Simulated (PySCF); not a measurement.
**Structure elucidation problem**

The spectra below were simulated for a compound CH$_{10}$OSi$_{3}$.

¹H NMR (600 MHz, computed): δ 5.68 (q, 2H), 5.17 (q, 2H), 3.44 (t, 3H), 0.29 (t, 3H).

¹³C{¹H} NMR (computed): δ -0.6 (CH3).

No relativistic terms, in vacuum, one conformer, averaged over atoms made equivalent by symmetry, fast rotation or ring inversion. Shieldings: GIAO PBE0/pcSseg-1; GFN2-xTB geometry; PySCF.

Shifts are taken against calculated references (same method and geometry level): TMS for ¹H (31.72 ppm) and ¹³C (186.93 ppm).

Q: Which candidate is it?
A. O[SiH2]C([SiH3])[SiH3]
B. CO[SiH2][SiH2][SiH3]
C. C[SiH2]O[SiH2][SiH3]

A: C. 

1. Rings plus π bonds: 0.
2. Carbon types of the structure: 1 × CH3, leaving 7 H on heteroatoms.
3. δC -0.6: methyl carbon bonded to Si; an electropositive neighbour leaves it electron-rich and shielded.
4. δH 5.68: hydrogen on a silicon bonded to O, Si.
5. δH 5.17: hydrogen on a silicon bonded to C, O.
6. δH 3.44: hydrogen on a silicon bonded to Si.
7. δH 0.29: hydrogen on a methyl carbon bonded to Si; an electropositive neighbour shields it, as in TMS itself.

The others: O[SiH2]C([SiH3])[SiH3] would give 3 signals for carbon-bound and other non-exchanging H, not 4; CO[SiH2][SiH2][SiH3] has carbons computed at 56.4.

Shifts are as computed. Against solution values, carbons near 30 ppm lie about +3 ppm off and those near 130 ppm about +5 ppm. Of 1211 compounds with measured shifts, 218 miss one by over three times the rms of a fit or turn the order of signals round; such compounds aren't used in these exercises. No couplings were computed; multiplicities are counted from neighbouring protons, with m where these are inequivalent, close in shift, in a saturated or five-membered ring or joined by F or P, and br s for small geminal =CH2 splittings.

Time and hardware: 3 timed runs behind this (PBE0/pcSseg-1 NMR shielding; inputs of 15 atoms) took 22 to 40 s of wall time each, on one thread of various AMD EPYC and Arm Neoverse processors. The hosts were shared with other jobs.
